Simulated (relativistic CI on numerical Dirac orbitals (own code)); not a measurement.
**Energy levels of Fm LXII**

Computed by Dirac-Coulomb-Breit CI, separate exchange-only KLI orbitals for each configuration, model QED (radiative potential, 1s self-energy scaled to tabulated hydrogen-like ionisation energies), unscaled Slater integrals (own radial code, finite nucleus).

Configuration list (outside the closed core [Ar] 3d10): 4s2 4p6 4d3, 4s2 4p6 4d2 4f, 4s2 4p5 4d4, 4s2 4p5 4d3 4f, 4s 4p6 4d4, 4s 4p6 4d3 4f, 4s2 4p6 4d 4f 5s, 4s2 4p6 4d2 5s, 4s2 4p6 4d2 5p, 4s2 4p5 4d3 5s, 4p6 4d4 4f, 4s2 4p6 4d2 5f, 4s 4p6 4d2 4f 5s, 4s2 4p6 4d 5s 5p, 4s2 4p6 4d2 6s, 4s2 4p6 4d2 6p, 4s2 4p6 4d2 6f, 4s2 4p6 4d2 7p, 4s2 4p6 4d 4f2, 4s2 4p6 4f3, 4s2 4p5 4d 4f3, 4s 4p6 4d 4f3, 4s2 4p6 4f2 5s, 4p6 4d5, 4p5 4d6, 4p5 4d5 4f, 4s2 4p6 4d 5s2, 4s2 4p6 4f 5s2, 4s2 4p5 4d 4f 5s2, 4s 4p6 4d 4f 5s2. Double excitations out of closed p, d and f shells are left out; levels of such configurations are missing from the list, as are those of other unlisted configurations, and high levels can miss mixing partners. These lack a partner that the ground configuration has and come out too high: 4s2 4p6 4d2 5p, 4s2 4p5 4d3 5s, 4s2 4p6 4d2 5f, 4s2 4p6 4d2 6s, 4s2 4p6 4d2 6p.

The lowest level is 4s2 4p6 4d3 2D_3/2, with 42 % of that term; Hund's rules for 4s2 4p6 4d3 give 4F with J = 3/2, of which the calculation keeps J, while another term leads.

| No. | Configuration | Term | J | E (eV) | % | Next component (%) | jj configuration (%) |
| --- | --- | --- | --- | --- | --- | --- | --- |
| 1 | 4s2 4p6 4d3 | 2D | 3/2 | 0.000 | 42 | 39 4F | 4d3/2^3 (99) |
| 2 | 4s2 4p6 4d3 | 4F | 5/2 | 84.590 | 78 | 19 2D | 4d3/2^2 4d5/2 (99) |
| 3 | 4s2 4p6 4d3 | 4P | 3/2 | 87.955 | 38 | 34 4F | 4d3/2^2 4d5/2 (99) |
| 4 | 4s2 4p6 4d3 | 2H | 9/2 | 90.971 | 50 | 40 2G | 4d3/2^2 4d5/2 (99) |
| 5 | 4s2 4p6 4d3 | 2G | 7/2 | 91.370 | 50 | 25 4F | 4d3/2^2 4d5/2 (99) |
| 6 | 4s2 4p6 4d3 | 4P | 1/2 | 91.535 | 55 | 44 2P | 4d3/2^2 4d5/2 (99) |
| 7 | 4s2 4p6 4d3 | 2D | 5/2 | 106.636 | 51 | 25 2F | 4d3/2^2 4d5/2 (99) |
| 8 | 4s2 4p6 4d3 | 4F | 7/2 | 174.667 | 72 | 25 2G | 4d3/2 4d5/2^2 (99) |
| 9 | 4s2 4p6 4d3 | 4F | 9/2 | 178.042 | 47 | 39 2H | 4d3/2 4d5/2^2 (99) |
| 10 | 4s2 4p6 4d3 | 4P | 3/2 | 180.801 | 40 | 36 2D | 4d3/2 4d5/2^2 (99) |
| 11 | 4s2 4p6 4d3 | 4P | 5/2 | 182.708 | 48 | 30 2D | 4d3/2 4d5/2^2 (99) |
| 12 | 4s2 4p6 4d3 | 2P | 1/2 | 182.810 | 55 | 44 4P | 4d3/2 4d5/2^2 (99) |
| 13 | 4s2 4p6 4d3 | 2H | 11/2 | 183.850 | 99 | 1 4s2 4p5 4d3 4f 2H | 4d3/2 4d5/2^2 (99) |
| 14 | 4s2 4p6 4d3 | 2F | 7/2 | 189.120 | 73 | 24 2G | 4d3/2 4d5/2^2 (99) |
| 15 | 4s2 4p6 4d3 | 2F | 5/2 | 189.404 | 45 | 41 2D | 4d3/2 4d5/2^2 (99) |
| 16 | 4s2 4p6 4d3 | 2D | 3/2 | 202.525 | 85 | 11 2P | 4d3/2 4d5/2^2 (99) |
| 17 | 4p5 4d4(3P) | 4P° | 3/2 | 265.945 | 20 | 19 4D° | 4p3/2^3 4d3/2^4 (98) |
| 18 | 4s2 4p6 4d3 | 2G | 9/2 | 268.258 | 46 | 43 4F | 4d5/2^3 (99) |
| 19 | 4s2 4p6 4d3 | 2P | 3/2 | 276.478 | 46 | 36 2D | 4d5/2^3 (99) |
| 20 | 4s2 4p6 4d3 | 2D | 5/2 | 282.886 | 57 | 21 2F | 4d5/2^3 (99) |
| 21 | 4p5 4d4(3P) | 4D° | 5/2 | 345.391 | 29 | 22 6D° | 4p3/2^3 4d3/2^3 4d5/2 (98) |
| 22 | 4p5 4d4(5D) | 4P° | 1/2 | 351.148 | 27 | 25 2P° | 4p3/2^3 4d3/2^3 4d5/2 (99) |
| 23 | 4p5 4d4(1D) | 2F° | 7/2 | 352.089 | 24 | 23 4D° | 4p3/2^3 4d3/2^3 4d5/2 (97) |
| 24 | 4p5 4d4(3P) | 2D° | 3/2 | 352.098 | 26 | 22 4F° | 4p3/2^3 4d3/2^3 4d5/2 (98) |
| 25 | 4p5 4d4(3F) | 4F° | 9/2 | 352.398 | 27 | 21 4G° | 4p3/2^3 4d3/2^3 4d5/2 (98) |
| 26 | 4p5 4d4(1G) | 2H° | 11/2 | 355.799 | 30 | 30 4G° | 4p3/2^3 4d3/2^3 4d5/2 (99) |
| 27 | 4p5 4d4(1G) | 2G° | 7/2 | 357.361 | 21 | 20 2F° | 4p3/2^3 4d3/2^3 4d5/2 (97) |
| 28 | 4p5 4d4(1G) | 2F° | 5/2 | 360.531 | 23 | 22 2D° | 4p3/2^3 4d3/2^3 4d5/2 (97) |
| 29 | 4p5 4d4(3F) | 4D° | 3/2 | 363.848 | 21 | 17 4P° | 4p3/2^3 4d3/2^3 4d5/2 (96) |
| 30 | 4p5 4d4(3F) | 4D° | 5/2 | 365.540 | 22 | 17 2D° | 4p3/2^3 4d3/2^3 4d5/2 (95) |

Energies count from the lowest computed level; ° marks odd parity. Percentages are summed over parent terms; the parents shown are those of the largest component, closed shells are left out there. Filled j subshells are mostly left out of the jj labels.

The mean weight of the leading LS term, summed over parents, in these 30 levels is 45 %, and that of the leading jj configuration (from the same eigenvectors) 98 %, so jj coupling describes them better and the LS labels are nominal.

At this charge energies of transitions that change n are usually good to better than 1 %, and those within a shell (Δn = 0) to a few per cent.

LS names give the leading component of a level, which can be under half, so a name can repeat, a term be missing and a line seem to break the LS rules.

Cost: the calculation behind this took 15 s of wall time on one thread of Arm Neoverse V1. The host was shared, so the time is rough.
